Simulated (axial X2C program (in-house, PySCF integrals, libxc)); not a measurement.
Ω levels of DbF⁻ from open-shell CI on d3 s2 p(π)0

Computed with an axial X2C code built on PySCF integrals: two-component X2C with atomic mean-field Coulomb and Gaunt terms, basis Db dyall-v3z, F dyall-av3z (cores contracted in-house). Orbitals come from Hartree–Fock averaged over the configuration Db d3 s2 p(π)0; CI then distributes these electrons over the d, s, p(π) shells of Db. The speed of light was multiplied by 1.3, so these are model numbers.

R = 2.086 Å (near the minimum of the configuration average).

Active spinors (ω > 0):

```json
{"shell": "d", "ω": "3/2", "ε (eV)": "3.88", "character": "99% Db d"}
{"shell": "d", "ω": "5/2", "ε (eV)": "4.27", "character": "100% Db d"}
{"shell": "d", "ω": "1/2", "ε (eV)": "4.34", "character": "75% Db d, 19% Db p"}
{"shell": "d", "ω": "3/2", "ε (eV)": "4.80", "character": "88% Db d, 7% Db p"}
{"shell": "d", "ω": "1/2", "ε (eV)": "4.87", "character": "72% Db d, 20% Db p, 3% F p"}
{"shell": "p(π)", "ω": "3/2", "ε (eV)": "5.80", "character": "81% Db p, 9% F p, 6% Db d"}
{"shell": "p(π)", "ω": "1/2", "ε (eV)": "5.86", "character": "79% Db p, 9% F p, 7% Db d"}
```

Filled shells are left out: they mix freely with the closed shells.

Lowest levels of this model:

```
   Ω  energy (cm⁻¹)     g∥                      configuration
 1/2              0   0.36                          89% d3 s2
 1/2           1208   3.34               86% d3 s2 + 6% d4 s1
 3/2           1324   3.62                          88% d3 s2
 5/2           2988   7.45                          88% d3 s2
 3/2           3806   2.16                          87% d3 s2
 1/2           3837   1.40                          87% d3 s2
 5/2           5159   6.14                          87% d3 s2
 7/2           5903   9.50                          88% d3 s2
 1/2           5913   1.81               83% d3 s2 + 8% d4 s1
 3/2           6460   5.37                          88% d3 s2
 3/2           6925   0.84               86% d3 s2 + 6% d4 s1
 5/2           8261   4.24               86% d3 s2 + 6% d4 s1
 9/2           8312   9.56                          90% d3 s2
 7/2           9027   7.47               87% d3 s2 + 6% d4 s1
 5/2           9587   5.88               83% d3 s2 + 8% d4 s1
 7/2          10409   7.60                          86% d3 s2
 9/2          11384  10.21               86% d3 s2 + 6% d4 s1
 7/2          12668   7.06                          83% d3 s2
11/2          12808  12.02                          90% d3 s2
 9/2          15839  10.23               82% d3 s2 + 6% d4 s1
 9/2          17318  10.11        76% d3 s2 + 10% d2 s2 p(π)1
11/2          20082  14.97  63% d3 s1 p(π)1 + 34% d2 s2 p(π)1
11/2          21725  14.63  47% d3 s1 p(π)1 + 44% d2 s2 p(π)1
11/2          25005  13.78                    96% d3 s1 p(π)1
```

g∥ is the magnitude of 2⟨Lz + ge Sz⟩ for the +Ω component.

(1) From Ω and g∥ of the lowest level, whose 2⟨Lz + ge Sz⟩ is positive, find ⟨Sz⟩ and ⟨Lz⟩ (ge = 2.0023).

Occupations of the active spinors in the lowest level by ω, shell by shell in order of energy: -5/2: 0.19; -3/2: 0.71 0.08 0.02; -1/2: 0.12 0.04 0.93 0.03; 1/2: 0.76 0.07 0.92 0.04; 3/2: 0.77 0.09 0.02; 5/2: 0.21. The leading determinant has weight 0.54 among 649.

This point took 3.9 s on 1 thread of Intel(R) Xeon(R) Platinum 8488C (Sapphire Rapids), with other jobs on the host.

There is no dynamic correlation: spin–orbit spacings and, for f shells, spacings inside one term are the most reliable numbers, splittings between terms come out too wide, and energies between configurations are not reliable, so the lowest level need not be the ground state of the molecule. For d shells the ligand-field splittings (σ, π, δ) and their order can be off by a thousand cm⁻¹ or more. At most 4 roots were kept for each Ω > 0 (twice that for Ω = 0) within 3.2 eV of the lowest, so higher up levels can be missing between those listed; levels with Ω > 0 are doubly degenerate and listed once, Ω = 0 levels singly. Some active spinors are only partly of the character that their shell is named for, so the shell names and counts are nominal. States that fill the shells left empty in the average are placed too high. For an anion, levels above electron detachment are held by the basis set.

Answers

(1) Ω = ⟨Lz⟩ + ⟨Sz⟩ = 1/2 and ⟨Lz⟩ + ge⟨Sz⟩ = 0.180, so ⟨Sz⟩ = -0.32 and ⟨Lz⟩ = 0.82.
